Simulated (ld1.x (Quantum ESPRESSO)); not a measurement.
**Scattering properties, PAW potential for nobelium**

ld1.x (Quantum ESPRESSO) 7.5 input, shortened:

```
&input
   title='No', zed=102., rel=1, dft='PBESOL', iswitch=3,
   config='[Rn] 5f14 6d0 7s0 7p0'
 /
 &inputp
   pseudotype=3, lpaw=.true., tm=.true., lloc=-1, rcloc=1.15,
   nlcc=.true., new_core_ps=.true., rcore=0.85,
   which_augfun='BESSEL', rmatch_augfun=0.85
 /
8
6S  1  0   2.00   0.00  1.55  1.95  0.0
7S  2  0   0.00   0.00  1.55  1.95  0.0
6P  2  1   6.00   0.00  2.00  2.30  0.0
7P  3  1   0.00   0.00  2.00  2.30  0.0
6D  3  2   0.00   0.00  1.90  2.15  0.0
6D  3  2   0.00   1.55  1.90  2.15  0.0
5F  4  3  14.00   0.00  0.80  1.10  0.0
5F  4  3   0.00  -0.95  0.80  1.10  0.0
 &test
   configts(1)='5f14 6s2 6p6 6d0 7s0 7p0'
 /
```

The phase is arctan(r·u′/u) with u = r·R(r), unwrapped; energies in Ry, scanned from -8 to 5 Ry. A pole is an energy at which the radial function vanishes at the test radius. The pseudo phase is shifted by a multiple of π to meet the all-electron one at the reference energy, and phase errors are pseudo minus all-electron; the curves can meet again beyond the range given. Levels narrower than the energy grid can be missing from the lists of poles.

| channel | radius (bohr) | reference energy (Ry) | poles, all-electron | poles, pseudo | unbroken range about the reference energy with phases within 0.05 rad | phase error 1 Ry above the reference energy (rad) |
| --- | --- | --- | --- | --- | --- | --- |
| s | 2.51 | -1.18 | -5.75, 2.86 | -5.75, 2.90 | the whole range | +0.001 |
| p | 2.51 | -0.73 | -2.59 | -2.58 | below 0.4 | +0.029 |
| d | 2.51 | -0.94 | 0.68 | 0.68 | below 3.9 | -0.000 |
| f | 2.51 | -1.54 | -1.45, 4.67 | -1.45, 4.65 | the whole range | -0.000 |

Note: ghost state, extra bound levels that the all-electron valence spectrum of the same l lacks: s at -161.0 eV (p not tested). A true bound ghost makes a file unfit for plane-wave use. Its overlap operator is not positive definite in a basis up to 400 Ry (lowest eigenvalue p -0.17), so the file is unfit for use: the generalised eigenproblem breaks down once the basis is large enough, and its test numbers describe a broken file.

Phases in the f channel:

| E (Ry) | all-electron | pseudo |
| --- | --- | --- |
| -8.00 | 1.428 | 1.428 |
| -7.76 | 1.426 | 1.426 |
| -7.52 | 1.423 | 1.423 |
| -7.28 | 1.421 | 1.421 |
| -7.04 | 1.419 | 1.419 |
| -6.80 | 1.416 | 1.416 |
| -6.56 | 1.413 | 1.413 |
| -6.32 | 1.410 | 1.410 |
| -6.08 | 1.407 | 1.407 |
| -5.84 | 1.403 | 1.403 |
| -5.60 | 1.399 | 1.399 |
| -5.36 | 1.395 | 1.395 |
| -5.12 | 1.391 | 1.391 |
| -4.88 | 1.386 | 1.386 |
| -4.64 | 1.381 | 1.381 |
| -4.40 | 1.376 | 1.376 |
| -4.16 | 1.370 | 1.370 |
| -3.92 | 1.363 | 1.363 |
| -3.68 | 1.356 | 1.356 |
| -3.44 | 1.347 | 1.347 |
| -3.20 | 1.337 | 1.337 |
| -2.96 | 1.325 | 1.325 |
| -2.72 | 1.311 | 1.311 |
| -2.48 | 1.292 | 1.292 |
| -2.24 | 1.263 | 1.263 |
| -2.00 | 1.211 | 1.211 |
| -1.76 | 1.037 | 1.037 |
| -1.52 | -1.347 | -1.347 |
| -1.28 | -1.724 | -1.724 |
| -1.04 | -1.801 | -1.801 |
| -0.80 | -1.847 | -1.847 |
| -0.56 | -1.887 | -1.887 |
| -0.32 | -1.928 | -1.928 |
| -0.08 | -1.976 | -1.977 |
| 0.16 | -2.036 | -2.037 |
| 0.40 | -2.116 | -2.116 |
| 0.64 | -2.228 | -2.229 |
| 0.88 | -2.396 | -2.398 |
| 1.12 | -2.659 | -2.661 |
| 1.36 | -3.049 | -3.054 |
| 1.60 | -3.507 | -3.512 |
| 1.84 | -3.881 | -3.885 |
| 2.08 | -4.128 | -4.131 |
| 2.32 | -4.286 | -4.289 |
| 2.56 | -4.393 | -4.394 |
| 2.80 | -4.468 | -4.469 |
| 3.04 | -4.524 | -4.525 |
| 3.28 | -4.567 | -4.569 |
| 3.52 | -4.602 | -4.604 |
| 3.76 | -4.632 | -4.633 |
| 4.00 | -4.657 | -4.658 |
| 4.24 | -4.678 | -4.679 |
| 4.48 | -4.698 | -4.699 |
| 4.72 | -4.716 | -4.717 |
| 4.96 | -4.734 | -4.734 |

The calculation behind this needed 1.9 s of wall time on one thread (processor not recorded).
